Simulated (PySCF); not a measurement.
BH2Cl, SMILES BCl. Geometry optimised at B3LYP-D3(BJ)/def2-TZVP.

TDA-B3LYP/def2-TZVPD (PySCF) puts the lowest singlet excitations at 4.92, 7.32, 7.50, 7.55, 7.64, 8.17 eV.

Q: What are the lowest excitation roots from PySCF with ADC(2)/aug-cc-pVDZ? (The exact figures need the calculation; the answer reports its results.)

A: 5.33, 7.36, 8.16, 8.28, 8.76, 9.02 eV. S1 differs by 0.41 eV (second minus first; roots are paired by order, and the bases may differ).
